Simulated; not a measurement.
Results of a calculation; reference values are marked as such.
The phosphorus ion P2+, configuration [Ne] 3s2 3p0.75 4p0.25 (fractional occupations, a model configuration). Code: a radial shooting solver on a logarithmic mesh with Libxc functionals. Model: non-relativistic Kohn-Sham, exchange-only LDA, spin-polarised, spherical densities, point nucleus; open shells are filled with parallel spins first.

Unscreened Slater integrals over Kohn-Sham orbitals (cm^-1). They are taken over the spin-up orbitals.

| integral | value |
|---|---|
| F0(4p,4p) | 39773 |
| F2(4p,4p) | 21111 |
| F0(4p,3p) | 50685 |
| F2(4p,3p) | 13440 |
| G0(4p,3p) | 3737.2 |
| G2(4p,3p) | 4586.0 |
| F0(4p,3s) | 51524 |
| G1(4p,3s) | 5224.2 |
| F0(4p,2p) | 57208 |
| F2(4p,2p) | 4658.0 |
| G0(4p,2p) | 1880.0 |
| G2(4p,2p) | 1920.9 |
| F0(3p,3p) | 101140 |
| F2(3p,3p) | 51547 |
| F0(3p,3s) | 106800 |
| G1(3p,3s) | 71069 |
| F0(3p,2p) | 137340 |
| F2(3p,2p) | 23653 |
| G0(3p,2p) | 9842.8 |
| G2(3p,2p) | 9698.2 |
| F0(3s,3s) | 113590 |
| F0(3s,2p) | 150690 |
| G1(3s,2p) | 11597 |
| F0(2p,2p) | 415030 |
| F2(2p,2p) | 191050 |

Derived for the open shells (J is the average intra-shell exchange parameter used in DFT+U). 3p: J = F2/5 = 10310 cm^-1. 4p: J = F2/5 = 4222 cm^-1.

Time and hardware: the calculation behind this took 0.11 s on one thread (processor not recorded).
